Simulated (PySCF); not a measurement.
These 2 structures share the formula C3H11GeNO. Method: PySCF, PBE0-D3(BJ)/def2-SVP geometry optimisation, gas phase. Energies are electronic, without zero-point or thermal terms, for one conformer each. No frequencies were run at this level. Point groups hold within 0.08 Å.

Question: Order them by energy at this level, lowest first, and give relative energies in kcal/mol.
A. `[CH3:1][CH:2]([CH3:3])[O:4][GeH2:5][NH2:6]` with C1–C2–O4–Ge5 -157°, C2–O4–Ge5–N6 156°, O4–Ge5–N6–H 72° and -55°
B. `[CH3:1][CH2:2][O:3][GeH2:4][NH:5][CH3:6]` with C1–C2–O3–Ge4 -94°, C2–O3–Ge4–N5 61°, O3–Ge4–N5–C6 -83°

Answer: A (0.0), B (10.4).

```csv
SMILES,E (Eh),E rel (kcal/mol),dipole (D),point group,"A, B, C (MHz)"
CC(C)[O][GeH2][NH2],-2326.95708,0.0,0.30,C1,"5348, 1175, 1028"
CC[O][GeH2][NH]C,-2326.94047,10.4,1.61,C1,"2794, 1795, 1207"
```

Q: How do the relative energies change in single points at PBE0/pcSseg-1 (no added dispersion term) on the same geometries?

A: 
```
             SMILES  PBE0-D3(BJ)/def2-SVP (kcal/mol)  PBE0/pcSseg-1 (kcal/mol)  shift
CC(C)[O][GeH2][NH2]                              0.0                       0.0    0.0
   CC[O][GeH2][NH]C                             10.4                      11.4   +1.0
```

Each column counts from its own lowest isomer. The order is unchanged; the largest shift is 1.0 kcal/mol.

Q: As an exercise, what shares would exp(−E/RT) give at 2000 K from these electronic energies alone (no entropy, no degeneracies)?

A: RT = 3.974 kcal/mol: CC(C)[O][GeH2][NH2] 93.2 %, CC[O][GeH2][NH]C 6.8 %.

Wall-clock times with 17 atoms in the input: PBE0/pcSseg-1 NMR shielding (2 runs), 25 to 27 s each; PBE0-D3(BJ)/def2-SVP geometry optimisation (2 runs), 3.9 to 5.5 min each. They ran on one thread (processor not recorded). Each time covers all that its run computed.
